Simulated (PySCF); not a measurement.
Compound: W(NMe)2Cl2, C2H6Cl2N2W (singlet state).
Geometry (PBE0-D3(BJ)/def2-SVP, Å), atoms numbered from 1 in this order:
```xyz
13
C2H6Cl2N2W angstrom
W     -1.186    0.032   -0.892
N     -1.224   -0.031    0.847
C     -0.749   -0.077    2.182
H     -0.252    0.869    2.456
H     -1.584   -0.237    2.884
H     -0.023   -0.896    2.323
N      0.476    0.033   -1.399
C      1.890    0.026   -1.314
H      2.334   -0.118   -2.313
H      2.262    0.983   -0.910
H      2.250   -0.786   -0.659
Cl    -2.045    2.080   -1.514
Cl    -2.118   -1.931   -1.670
```

Method: PySCF 2.14.0, density-fitted response routines, TDDFT PBE0/def2-SVPD, vertical, gas phase, core orbitals frozen in the response, def2 core potentials past Kr. Spin–orbit coupling is left out.

Broadening: Gaussians 0.3 eV wide at half height, area fixed by f = 4.319×10⁻⁹ ∫ε dν̃. The width is an assumption, not a result. The curve ends short of the highest state used, and states not computed would add to its high-energy end.

```
E (eV)  ε (L mol⁻¹ cm⁻¹)
  3.54                 2
  3.60                10
  3.65                31
  3.70                82
  3.76               216
  3.81               412
  3.86               672
  3.92               988
  3.97              1152
  4.02              1156
  4.07              1012
  4.13               757
  4.18               598
  4.23               555
  4.29               653
  4.34               809
  4.39               987
  4.45              1196
  4.50              1347
  4.55              1435
  4.60              1407
  4.66              1186
  4.71               892
  4.76               583
  4.82               290
  4.87               141
  4.92                66
  4.98                38
  5.03                44
  5.08                61
```

(1) Locate the maxima and give the states behind the curve.

(2) On this curve, what absorbance would a 10⁻³ mol/L sample give at 280 nm over a 1 cm path?

(3) Coming from long wavelengths, where does ε first pass 100 L mol⁻¹ cm⁻¹?

Answers

(1) 310 nm (4.00 eV), ε about 1200, made up of S1 (99%); 272 nm (4.57 eV), ε about 1400, made up of S2 (16%) and S4 (84%) (ε in L mol⁻¹ cm⁻¹; maxima over ε = 5, shares over 10%). At its high-energy end, 5.08 eV, the curve is still rising (ε about 61, from S6 and S7). The states used: S1 3.99 eV (f 0.013); S2 4.38 eV (f 0.0073); S3 4.59 eV (f 0.0001); S4 4.60 eV (f 0.014); S5 4.77 eV (f 0.0001); S6 5.18 eV (f 0.0007); S7 5.20 eV (f 0.0002); S8 5.54 eV (f 0.0060); S9 5.57 eV (f 0.0021); S10 5.68 eV (f 0.0003).

(2) 280 nm is 4.428 eV, where ε is about 1100 L mol⁻¹ cm⁻¹, so A = ε c l ≈ 1.1 (Beer–Lambert, with the gas-phase spectrum and the assumed width).

(3) At about 334 nm (3.71 eV), 0.28 eV below S1.

The TDDFT PBE0/def2-SVPD run behind this (13 atoms in its input) took 1.8 min (wall time) on one thread of Arm Neoverse N1, with a peak memory of 0.93 GiB. The host was shared with other jobs.
